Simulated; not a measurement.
Geometry optimisation, RKS PBE-D4/def2-SVP.

Input file:

```yaml
crystal:
  periodic: [false, false, false]
  atoms:
    - { symbol: B, position_ang: [0.0, 0.0, 0.0] }
    - { symbol: "N", position_ang: [0.0, 0.0, 1.9] }
    - { symbol: H, position_ang: [-0.877, -0.2713, 2.43] }
    - { symbol: H, position_ang: [0.877, 0.2713, 2.43] }
    - { symbol: Cl, position_ang: [1.6108, 0.0, -0.93] }
    - { symbol: F, position_ang: [-1.1431, 0.0, -0.66] }
    - { symbol: H, position_ang: [0.3134, -1.3788, 0.4698] }
    - { symbol: H, position_ang: [0.258, -1.135, 1.3606] }
basis:
  gaussian: { orbitals: def2-SVP }
hamiltonian:
  xc: pbe
  dispersion: d4
relax:
  f_tol: 0.15
  max_steps: 25
  restrain:
    - { distance: [0, 6], at: 2.39, k: 30.0 }
    - { distance: [7, 1], at: 2.26, k: 30.0 }
    - { distance: [0, 1], at: 1.55, k: 30.0 }
    - { distance: [7, 6], at: 0.66, k: 30.0 }
output:
  orbitals: {}
```

Command:

```bash
$ dft run input.yaml --threads 1 --pin off --max-ram 2048MiB --backend cpu --events-out ev --progress --plain --runs-dir out
```

**Question.** Where does it end, and by what steps?

**Answer.** It converged. The restraints hold the end off the free minimum. After 12 steps the energy has fallen by 3.269 eV (the restraints' own energy left out); H7 moved furthest, 0.83 Å.

```
step  energy less start (eV)  largest force component (eV/Å)  accepted
   0                  0.0000                           3.900       yes
   1                 -0.0858                           2.940       yes
   2                 -0.9505                           2.954       yes
   3                 -2.2295                           2.651       yes
   4                 -2.8266                           1.764       yes
   5                 -2.9864                           1.498       yes
   6                 -3.1811                           2.288       yes
   7                 -3.2313                           2.479       yes
   8                 -3.2510                           2.363       yes
   9                 -3.2415                           2.056        no
  10                 -3.2684                           2.239       yes
  11                 -3.2806                           2.010        no
  12                 -3.2688                           2.243       yes
```

```xyz
8
Properties=species:S:1:pos:R:3
B 0.025 0.164 0.267
N 0.003 0.294 1.734
H -0.864 0.219 2.265
H 0.833 0.531 2.272
Cl 1.529 0.420 -0.639
F -1.108 -0.073 -0.399
H 0.335 -2.211 0.435
H 0.288 -1.858 1.065
```

The run took 31 s on 1 thread of Arm Neoverse V2, with other jobs on the host, peak memory 0.14 GiB.
